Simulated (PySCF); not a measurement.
Predicted microwave data (PBE0-D3(BJ)/def2-SVP geometry optimisation, gas phase (PySCF 2.14.0)) for one isomer of C5H5F3:

* Rotational constants: A = 4032, B = 1336, C = 1089 MHz
* Dipole components: |μa| = 1.58 D, |μb| = 1.01 D, |μc| = 0.01 D
* Inertial defect: -39.70 u·Å²
* κ: -0.83

**Question.** Which structure is it? (One computed conformer of each.)
A. `FC(F)(F)[C@]12C[C@H]1C2`
B. `[F:1][C:2]([F:3])=[C:4]([F:5])[CH:6]1[CH2:7][CH2:8]1` with C2–C4–C6–C7 148°
C. `CC#CCC(F)(F)F`

**Answer.** B. It is FC(F)=C(F)C1CC1, an asymmetric top. The candidates at the same level (rigid rotor, commonest isotopes):

```csv
SMILES,A (MHz),B (MHz),C (MHz),μa (D),μb (D),μc (D),Δ (u·Å²),point group,rotor
FC(F)=C(F)C1CC1,4032,1336,1089,1.58,1.01,0.01,-39.70,near Cs,asymmetric top
CC#CCC(F)(F)F,4846,969.8,951.9,2.02,1.16,0.00,-94.48,–,–
FC(F)(F)[C@]12C[C@H]1C2,3518,1789,1614,1.97,0.00,0.28,-113.07,Cs,asymmetric top
```

`CC#CCC(F)(F)F` has B 27 % too low; `FC(F)(F)[C@]12C[C@H]1C2` has C 48 % too high. No structure here is proved a minimum.

Run times: 3 timed runs behind this (PBE0-D3(BJ)/def2-SVP geometry optimisation; inputs of 13 atoms) took 37 s to 2.7 min of wall time each, on one thread (processor not recorded).
